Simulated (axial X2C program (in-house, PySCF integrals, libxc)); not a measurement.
Which molecule has these constants?

Computed with an axial X2C code built on PySCF integrals, spin-free (one-electron X2C) or two-component (2c: spin–orbit coupling with atomic mean-field Coulomb and Gaunt terms, which also bring small scalar terms), in Dyall basis sets with cores contracted in-house; open shells are unrestricted.

A two-component PBE0 calculation in a Dyall 3-zeta basis gave Re = 1.376 Å, ωe = 1098.8 cm⁻¹, De = 1.53 eV, Ω = 0.

Question: Which molecule is it?
A. Br₂
B. F₂
C. I₂
D. At₂

Answer: B. The others have At₂ 2.979 Å and 120.6 cm⁻¹ (Ω = 0); I₂ 2.674 Å and 217.3 cm⁻¹ (Ω = 0); Br₂ 2.281 Å and 333.3 cm⁻¹ (Ω = 0).

Each entry is the lowest single determinant of a limited PBE0 search at one distance. De goes to single-determinant-based atoms at the same level (for ions the charge split of lowest energy) and is withheld (n/a) where an atom does not fit its ground term or J level. Main or longest-lived isotopes. Some light 2c atoms are not at their ground J level, so De misses part of their lowering (0.04 eV or less). The functionals have no current term, which raises determinants with orbital currents.

Timing: 4 timed runs behind this (inputs of 2 atoms) took 1.8 to 9.1 s of wall time each, on 1 to 2 threads of AMD EPYC 9R45 (Zen 5) or Arm Neoverse V1 (where recorded). Some hosts were shared with other jobs, which can slow a run.
